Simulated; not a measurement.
A set of 12 reactions (ligand exchange), with CCSD(T)/CBS values in kJ/mol:

```csv
reaction,ΔE
`B[Si](Cl)(Cl)Cl` + `[NH2][Al]([F])[SH]` → `B[NH][Al]([F])[SH]` + `Cl[SiH](Cl)Cl`,-141.0
`[OH][Al]([Cl])[Br]` + HCl → `[Cl][Al]([Cl])[Br]` + H₂O,-23.1
`C[O][Nb](=[O])([O]C)[O]C` + HCl → `C[O][Nb](=[O])([Cl])[O]C` + CH₃OH,-31.6
`NC([SiH3])S[SiH3]` + `OB(O)[SiH3]` → `OB([SiH3])O[SiH3]` + `NC([SiH3])S`,-41.1
`BC1C[SiH2]1` + `F[SiH2][SeH]` → `B[Se][SiH2]F` + `C1C[SiH2]1`,-21.1
`F[Si](F)(F)BCl` + HBr → `F[Si](F)(F)Br` + `BCl`,-110.0
`C[Si](C)(O)[SiH3]` + PH₃ → `C[Si](C)(O)P` + SiH₄,-28.3
`C[SiH2][AsH2]` + `S[SiH](Cl)Cl` → `C[SiH2]S[SiH](Cl)Cl` + `[AsH3]`,-42.3
`C[CH2][Al]([Cl])[Cl]` + CH₃NH₂ → `C[NH][Al]([Cl])[Cl]` + `CC`,-99.9
`F[SiH](Cl)[GeH3]` + `S[SiH2]Cl` → `F[SiH](Cl)S[SiH2]Cl` + GeH₄,-56.9
`[NH2][Ga]([Cl])[O][SiH3]` + `BO` → `B[O][Ga]([Cl])[O][SiH3]` + NH₃,0.5
`[NH2][GaH][Br]` + HCl → `[Cl][GaH][Br]` + NH₃,-67.2
```

Calculated with an electronic-structure code (gas phase, PBE0-D4/def2-TZVP geometries, no zero-point term in ΔE). CCSD(T)/CBS is the MP2 limit (def2-TZVPP, def2-QZVPP) plus CCSD(T) − MP2 in def2-TZVPP, frozen cores. This one scheme is used for every species. Functionals use def2-TZVPP. B3LYP here is the variant with VWN-RPA as its local correlation; programs differ in this. Elements past krypton have def2 core potentials. For As, Br, Ga, Ge, Nb, Se outer-core shells are correlated without core-valence functions, which leaves a few kJ/mol of doubt a bond. Scalar relativity is left out up to krypton. Each species was taken in one conformer, which may not be the lowest. Close contacts that the SMILES don't draw, and that count in the energies: H···Al 2.02 Å in `B[NH][Al]([F])[SH]`.

(1) Give the mean, mean absolute and largest difference (level minus CCSD(T)/CBS, kJ/mol) for: PBE0-D4, B3LYP-D4, ωB97M-V, B2PLYP, PBE, r2SCAN, PBE0, HF/def2-TZVPP, SCS-MP2/def2-TZVPP, HF/def2-QZVPP, MP2/def2-QZVPP, HF/CBS(def2), MP2/CBS(def2), CCSD/CBS(def2). (Best estimate.)

The largest T1 diagnostic in the set is 0.020, for `C[O][Nb](=[O])([Cl])[O]C` (customary mark 0.02).

CCSD(T)/CBS is a level of theory with its own doubt, and the functionals carry their triple-zeta basis error, so these figures describe this set and don't rank the functionals.

Answers

(1) Computed: 
```json
{"level": "PBE0-D4", "mean": "2.4", "mean absolute": "4.4", "largest": "12.2"}
{"level": "B3LYP-D4", "mean": "1.3", "mean absolute": "3.5", "largest": "7.7"}
{"level": "ωB97M-V", "mean": "-0.4", "mean absolute": "2.7", "largest": "5.6"}
{"level": "B2PLYP", "mean": "0.5", "mean absolute": "2.6", "largest": "7.0"}
{"level": "PBE", "mean": "6.6", "mean absolute": "7.6", "largest": "18.2"}
{"level": "r2SCAN", "mean": "0.7", "mean absolute": "3.1", "largest": "7.1"}
{"level": "PBE0", "mean": "3.5", "mean absolute": "5.5", "largest": "10.9"}
{"level": "HF/def2-TZVPP", "mean": "-4.2", "mean absolute": "8.8", "largest": "-19.8"}
{"level": "SCS-MP2/def2-TZVPP", "mean": "-2.2", "mean absolute": "3.3", "largest": "6.4"}
{"level": "HF/def2-QZVPP", "mean": "-4.6", "mean absolute": "8.9", "largest": "-21.6"}
{"level": "MP2/def2-QZVPP", "mean": "-3.4", "mean absolute": "3.8", "largest": "-8.9"}
{"level": "HF/CBS(def2)", "mean": "-4.6", "mean absolute": "9.0", "largest": "-21.9"}
{"level": "MP2/CBS(def2)", "mean": "-3.5", "mean absolute": "4.4", "largest": "-10.4"}
{"level": "CCSD/CBS(def2)", "mean": "0.1", "mean absolute": "1.7", "largest": "-4.2"}
```

Wall times of runs on species here (2 to 17 atoms): PBE0-D4/def2-TZVPP single point (45 runs), 0.2 to 10 s each on 2 to 4 threads, plus one NVIDIA H100 GPU for 7 of the runs; B97M-V/def2-TZVPP single point (38 runs), 0.55 to 18 s each on 2 to 4 threads, plus one NVIDIA H100 GPU for 3 of the runs; wB97M-V/def2-TZVPP single point (45 runs), 0.55 to 28 s each on 2 to 4 threads, plus one NVIDIA H100 GPU for 7 of the runs; MP2/def2-QZVPP single point (32 runs), 3.6 to 35 s each on 2 to 4 threads, plus one NVIDIA H100 GPU for 8 of the runs; PBE0-D4/def2-TZVP relaxation (45 runs), 0.65 s to 2.1 min each on 2 to 4 threads, plus one NVIDIA H100 GPU for 8 of the runs; PBE0-D4/def2-TZVP vibrational analysis (37 runs), 0.8 s to 3.8 min each on 2 to 4 threads, plus one NVIDIA H100 GPU for 3 of the runs. They ran on various AMD EPYC, Arm Neoverse and Intel Xeon processors (where recorded). Some hosts and some GPUs were shared with other jobs. The program was a development build.
